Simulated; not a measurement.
Species: neutral neon. Configuration: [Ne] (the NIST ground configuration).

All-electron calculation, non-relativistic Kohn-Sham, PBE, spin-polarised, spherical densities, point nucleus. Program: a radial shooting solver on a logarithmic mesh with Libxc functionals.

Energy parts (eV):
total: -3506.634
kinetic: 3498.368
electron-nucleus: -8459.956
Hartree: 1791.682
exchange-correlation: -336.728

Orbitals (lengths in bohr, moments of r in powers of bohr; r(90%) holds 90 % of the orbital's charge):
| orbital | occ. | eigenvalue (eV) | <r> | r(90%) | <r^4> | <1/r> |
|---|---|---|---|---|---|---|
| 1s | 2 | -829.6571 | 0.1582 | 0.283 | 0.002971 | 9.604 |
| 2s | 2 | -36.2778 | 0.8987 | 1.45 | 1.989 | 1.633 |
| 2p | 6 | -13.3473 | 0.9816 | 1.74 | 4.787 | 1.436 |

The highest occupied level is 2p at -13.347 eV. The density falls to 0.001 e/bohr^3 at r = 2.98 bohr. Virial ratio -V/T = 2.00236. For comparison, the ionisation energy in NIST's Atomic Spectra Database is 21.565 eV (measured). In exact Kohn-Sham theory the highest level is minus the ionisation energy, but local and semilocal functionals leave it too shallow, through self-interaction and a potential that decays too fast; potentials with the right tail come closer. Summed over all electrons, <r^2> = 9.833 bohr^2, which gives a Langevin (diamagnetic) susceptibility term of -7.79 x 10^-6 cm^3/mol.

Cost: the calculation behind this took 0.07 s of wall time on one thread (processor not recorded).
